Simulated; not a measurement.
Pulling on the Al1–H2 bond in AlH5O (SMILES O.[AlH3]) (multiplicity 1 held, fragments rigid). Energies count from the point at 1.590 Å.
Geometry at that point (charge 0, multiplicity 1):
```xyz
7

Al    -0.698     0.356    -0.109
H     -0.936     0.859     1.380
H     -0.197     1.436    -1.171
H     -1.508    -0.891    -0.671
O      1.065    -0.612     0.225
H      1.761    -0.071     0.618
H      1.437    -1.063    -0.544
```

Signs of static correlation in cc-pV(D+d)Z, with CASSCF(2,2), from runs.

| R (Å) | T1 of restricted CCSD | ⟨S²⟩ of UHF | largest double amplitude of restricted CCSD | weight of the CASSCF reference in MRCISD | CASSCF natural occupations |
|---|---|---|---|---|---|
| 1.272 | 0.008 | 0.000 | 0.029 | 0.916 | 1.99 0.01 |
| 1.431 | 0.008 | 0.000 | 0.031 | 0.916 | 1.99 0.01 |
| 1.590 | 0.008 | 0.000 | 0.030 | 0.916 | 1.98 0.02 |
| 1.749 | 0.009 | 0.000 | 0.032 | 0.917 | 1.97 0.03 |
| 1.908 | 0.009 | 0.000 | 0.039 | 0.917 | 1.96 0.04 |
| 2.146 | 0.011 | 0.000 | 0.080 | 0.918 | 1.94 0.06 |
| 2.385 | 0.014 | 0.000 | 0.130 | 0.918 | 1.91 0.09 |
| 2.782 | 0.023 | 0.554 | 0.150 | 0.918 | 1.83 0.17 |
| 3.180 | 0.039 | 0.818 | 0.340 | 0.918 | 1.70 0.30 |
| 3.657 | … | 0.940 | 0.525 | 0.918 | 1.49 0.51 |
| 4.292 | … | 0.988 | 0.789 | 0.918 | 1.25 0.75 |
| 5.087 | 0.125 | 1.000 | 1.024 | 0.918 | 1.10 0.90 |

Problem. What belongs in the gaps?

Solution. 
- 3.657, T1 of restricted CCSD: 0.065
- 4.292, T1 of restricted CCSD: 0.100

Doubts at one or more of the structures used: a restricted determinant that unrestricted orbitals would lower (R-CCSD(T)/cc-pV(D+d)Z); other coupled-cluster roots lie near (R-CCSD(T)/cc-pV(D+d)Z); T1 above 0.05 (R-CCSD(T)/cc-pV(D+d)Z, U-CCSD(T)/cc-pV(D+d)Z); a spin-contaminated determinant (U-CCSD(T)/cc-pV(D+d)Z).
